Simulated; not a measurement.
Start from `CO[SiH2][BH][AlH2]` and change one atom or group to get `CO[SiH2]OC`.

PBE0-D4/def2-TZVP geometries, multiplicity 1. Each molecule was computed in one conformer, which needn't be the lowest.

| property | `CO[SiH2][BH][AlH2]` |
| --- | --- |
| HOMO–LUMO gap (B3LYP/def2-TZVPP) / eV | 4.07 |
| LUMO energy (PBE0/def2-TZVPP) / eV | -2.75 |
| HOMO energy (PBE0/def2-TZVPP) / eV | -7.16 |
| size of the dipole moment (ωB97M-V/def2-TZVPP) / D | 1.48 |
| HOMO energy (ωB97M-V/def2-TZVPP) / eV | -9.27 |
| size of the dipole moment (B3LYP/def2-TZVPP) / D | 1.45 |

Task: Give the same properties after the change, and the shifts. (Best estimate.)

Result: the program gave:
```tsv
property	`CO[SiH2]OC`	shift
HOMO–LUMO gap (B3LYP/def2-TZVPP) / eV	8.66	4.59
LUMO energy (PBE0/def2-TZVPP) / eV	0.93	3.68
HOMO energy (PBE0/def2-TZVPP) / eV	-8.25	-1.09
size of the dipole moment (ωB97M-V/def2-TZVPP) / D	1.11	-0.37
HOMO energy (ωB97M-V/def2-TZVPP) / eV	-10.67	-1.40
size of the dipole moment (B3LYP/def2-TZVPP) / D	1.08	-0.37
```

With PBE0 the HOMO falls by 1.09 eV and the LUMO rises by 3.68 eV, so the gap widens by about 4.77 eV. PBE moves the HOMO by -0.71 eV and ωB97M-V by -1.40 eV. Dipoles are sizes alone; their direction can turn.

B3LYP here is the variant with VWN-RPA as its local correlation; programs differ in this.

Positive LUMOs are unbound, so they and the gaps depend on the basis.

Wall times of runs on species here (13 atoms): PBE0-D4/def2-TZVPP single point (2 runs), 3.3 to 3.7 s each; B97M-V/def2-TZVPP single point, 8.5 s; wB97M-V/def2-TZVPP single point (2 runs), 11 to 15 s each; PBE0-D4/def2-TZVP relaxation (2 runs), 53 to 68 s each; PBE0-D4/def2-TZVP vibrational analysis, 3.4 min. They ran on 4 threads of Arm Neoverse V1 or Intel Xeon Platinum 8259CL. The hosts were shared with other jobs. The program was a development build.
